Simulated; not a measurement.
Reactions of `C[SiH2]BO[SiH3]`.

Gas-phase electronic energies from the program, PBE0-D4/def2-TZVP geometries. CCSD(T)/CBS adds triple-zeta CCSD(T) − MP2 to the extrapolated MP2 energy (def2 sets, frozen cores). This one scheme is used for every species. Functionals use def2-TZVPP. def2 core potentials past Kr. For Ge, Sn outer-core shells are correlated without core-valence functions, which leaves a few kJ/mol of doubt a bond. Scalar relativity is left out up to krypton. One conformer a species, not always the lowest.

```csv
reaction,CCSD/CBS(def2) (kcal/mol),PBE0-D4 (kcal/mol),HF/CBS(def2) (kcal/mol),r2SCAN-D4 (kcal/mol),CCSD(T)/CBS(def2) (kcal/mol)
`C[SiH2]BO[SiH3]` + `CB(Cl)Cl` → `CB[SiH2]C` + `[SiH3]OB(Cl)Cl`,2.1,1.9,1.7,1.6,2.3
`C[SiH2]BO[SiH3]` + `[NH2][AlH2]` → `C[SiH2]B[NH][AlH2]` + silanol,4.1,2.8,7.3,3.7,3.6
`C[SiH2]BO[SiH3]` + `SS` → `BO[SiH3]` + `C[SiH2]SS`,-21.8,-20.8,-22.0,-21.6,-22.1
`C[SiH2]BO[SiH3]` + `FC(F)(F)[SiH3]` → `[SiH3]BO[SiH3]` + `C[SiH2]C(F)(F)F`,-2.9,-3.1,-2.8,-3.3,-3.0
`C[SiH2]BO[SiH3]` + `C[S][SnH3]` → `C[SiH2][SnH3]` + `CSBO[SiH3]`,-18.7,-20.6,-16.2,-21.1,-19.2
`C[SiH2]BO[SiH3]` + `[CH3][AlH][SiH3]` → `[CH3][AlH][SiH2]C` + `[SiH3]BO[SiH3]`,0.7,0.6,0.9,0.7,0.7
`C[SiH2]BO[SiH3]` + `C#CCOCF` → `FCOBO[SiH3]` + `C#CC[SiH2]C`,-60.5,-58.7,-61.9,-60.3,-60.1
`C[SiH2]BO[SiH3]` + `CCCC(=O)O` → `CCCC(=O)OC` + `[SiH3]BO[SiH3]`,18.4,18.6,15.1,18.3,18.5
`C[SiH2]BO[SiH3]` + `C#CCO` → `C#CB[SiH2]C` + `OCO[SiH3]`,25.6,23.9,25.1,22.7,25.3
`C[SiH2]BO[SiH3]` + `[CH3][GeH3]` → `C[SiH2][GeH2][CH3]` + `BO[SiH3]`,-9.9,-9.6,-8.8,-9.6,-10.0
```

Largest T1 diagnostic: 0.014, for `[SiH3]BO[SiH3]`.

Wall times of runs on species here (4 to 17 atoms): PBE0-D4/def2-TZVPP single point (28 runs), 0.65 to 6 s each on 2 to 4 threads, plus one NVIDIA H100 GPU for 3 of the runs; PBE0-D4/def2-TZVP vibrational analysis (19 runs), 11 s to 3.6 min each on 2 to 4 threads. They ran on various AMD EPYC and Arm Neoverse processors (where recorded). Some hosts and some GPUs were shared, so the times are rough. The program was a development build.
